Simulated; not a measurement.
System: C4H10O2, charge 0, multiplicity 1. SMILES: COC(C)OC

Atoms: C1, C2, O3, C4, O5, C6, H7, H8, H9, H10, H11, H12, H13, H14, H15, H16. Bonds: C1-C2, C1-H7, C1-H8, C1-H9, C2-O3, C2-O5, C2-H10, O3-C4, C4-H11, C4-H12, C4-H13, O5-C6, C6-H14, C6-H15, C6-H16.

Optimised bond lengths (Å) and angles (degrees) at several levels: HF/def2-TZVP with the program; SVWN5/def2-TZVP with the program; PBE/def2-TZVP with the program; r2SCAN/def2-TZVP with the program; B3LYP-D3(BJ)/def2-TZVP with the program; PBE0/def2-TZVP with the program; wB97X-V/def2-TZVP with the program.

| coordinate | HF/def2-TZVP | SVWN5/def2-TZVP | PBE/def2-TZVP | r2SCAN/def2-TZVP | B3LYP-D3(BJ)/def2-TZVP | PBE0/def2-TZVP | wB97X-V/def2-TZVP |
|---|---|---|---|---|---|---|---|
| C1-C2 | 1.513 | (withheld) | 1.518 | 1.511 | 1.514 | 1.509 | 1.515 |
| C1-H7 | 1.083 | (withheld) | 1.099 | 1.091 | 1.090 | 1.091 | 1.093 |
| C2-O3 | 1.394 | (withheld) | 1.433 | 1.423 | 1.421 | 1.411 | 1.416 |
| C2-O5 | 1.373 | (withheld) | 1.398 | 1.390 | 1.391 | 1.383 | 1.390 |
| C2-H10 | 1.093 | (withheld) | 1.117 | 1.110 | 1.105 | 1.108 | 1.108 |
| O3-C4 | 1.391 | (withheld) | 1.418 | 1.412 | 1.411 | 1.401 | 1.410 |
| C4-H11 | 1.087 | (withheld) | 1.106 | 1.098 | 1.096 | 1.098 | 1.099 |
| C4-H12 | 1.088 | (withheld) | 1.107 | 1.100 | 1.098 | 1.099 | 1.100 |
| C2-C1-H7 | 110.8 | 110.6 | 110.6 | 110.6 | 110.6 | 110.7 | 110.7 |
| C2-C1-H8 | 110.0 | (withheld) | 110.4 | 110.3 | 110.3 | 110.3 | 110.2 |

Fill in the missing entries.


- C1-C2, SVWN5/def2-TZVP: 1.496
- C1-H7, SVWN5/def2-TZVP: 1.101
- C2-O3, SVWN5/def2-TZVP: 1.408
- C2-O5, SVWN5/def2-TZVP: 1.375
- C2-H10, SVWN5/def2-TZVP: 1.125
- O3-C4, SVWN5/def2-TZVP: 1.393
- C4-H11, SVWN5/def2-TZVP: 1.110
- C4-H12, SVWN5/def2-TZVP: 1.111
- C2-C1-H8, SVWN5/def2-TZVP: 110.6
